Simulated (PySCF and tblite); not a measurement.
The numbers below are computed, except where a source is named.
C6H14OSi, numbered as in [SiH3:1][C@@H:2]1[CH2:3][CH2:4][CH2:5][CH2:6][O:7][CH2:8]1.

Geometries GFN2-xTB; weights from PBE0-D3(BJ)/def2-SVP (IEF-PCM, tetrahydrofuran) energies and GFN2-xTB thermal corrections, with symmetry numbers and mirror pairs. Conformers within 3 kcal/mol (GFN2-xTB free energy) were kept, 8 at most. GIAO shieldings: wB97X-D/pcSseg-1 (IEF-PCM, tetrahydrofuran). Shifts are against TMS (¹H), TMS (¹³C), TMS (²⁹Si) at the same level; of two unlike H on one atom, a is the less shielded. Run with PySCF (density fitting) and tblite.

What shifts does this protocol give at 298.15 K under fast conformational exchange?

¹H: 3.96 (H8a, 1H), 3.93 (H6a, 1H), 3.79 (H6b, 1H), 3.62 (H1, 3H), 3.59 (H8b, 1H), 1.80 (H4a, 1H), 1.76 (H3a, 1H), 1.74 (H5a, 1H), 1.63 (H5b, 1H), 1.51 (H4b, 1H), 1.46 (H3b, 1H), 1.33 (H2, 1H) ppm. ¹³C: 73.9 (C8), 72.3 (C6), 35.4 (C5), 33.7 (C3), 31.6 (C4), 29.1 (C2) ppm. ²⁹Si: -67.2 (Si1) ppm.

How do the conformers differ?

The 7-ring runs over atoms 2–3–4–5–6–7–8.
| conformer | shape | weight % |
| --- | --- | --- |
| 1 | 7-ring puckered (ring torsions 73, -53, 72, -96, 47, 35, -86°) | 37.3 |
| 2 | 7-ring puckered (ring torsions 74, -85, 32, 50, -97, 71, -53°) | 26.9 |
| 3 | 7-ring puckered (ring torsions -68, 83, -42, -38, 94, -80, 57°) | 19.3 |
| 4 | 7-ring puckered (ring torsions -88, 69, -53, 78, -94, 36, 43°) | 5.7 |
| 5 | 7-ring puckered (ring torsions 85, -71, 54, -76, 96, -45, -34°) | 3.6 |

Not shown: 3 more, 7.2 % in all.

```
signal      1      2      3      4      5  average
    H1   3.61   3.58   3.69   3.55   3.66     3.62
    H2   1.31   1.21   1.42   1.82   1.12     1.33
   H3a   1.64   1.96   1.54   1.93   2.09     1.76
   H3b   1.46   1.04   1.91   1.83   1.27     1.46
   H4a   1.98   1.84   1.54   1.35   1.82     1.80
   H4b   1.19   1.58   1.83   1.73   1.54     1.51
   H5a   1.63   1.89   1.81   1.58   1.61     1.74
   H5b   1.52   1.67   1.74   1.56   1.55     1.63
   H6a   4.01   3.98   3.88   3.34   4.23     3.93
   H6b   3.51   3.85   4.12   4.31   3.38     3.79
   H8a   3.98   4.00   3.76   4.44   3.81     3.96
   H8b   3.63   3.28   3.89   3.25   4.16     3.59
    C2   27.1   30.8   32.9   25.2   25.3     29.1
    C3   30.0   37.8   35.7   31.9   33.8     33.7
    C4   36.2   29.5   28.3   26.3   28.4     31.6
    C5   36.6   34.6   33.6   38.9   39.4     35.4
    C6   70.3   72.0   72.3   79.0   78.3     72.3
    C8   74.5   73.2   71.3   77.4   76.5     73.9
   Si1  -66.8  -66.2  -69.8  -70.2  -64.0    -67.2
```

Which signal moves most, for its nucleus, between 200 and 400 K through the change of populations alone?

C6: 71.7 ppm at 200 K, 72.0 ppm at 250 K, 72.3 ppm at 298.15 K, 72.5 ppm at 350 K, 72.7 ppm at 400 K.

Unscaled ²⁹Si shifts at such levels can be off by tens of ppm; differences between conformers or isomers are more reliable. Shifts are unscaled: against experiment ¹³C can be off by 15 ppm or more and ¹H by 0.8 ppm. For its torsions the set is small; conformers may be missing.

Timing: the calculation behind this (22 atoms in its input) took 8.1 min of wall time on one thread of Arm Neoverse V2. The host was shared with other jobs, which can slow a run.
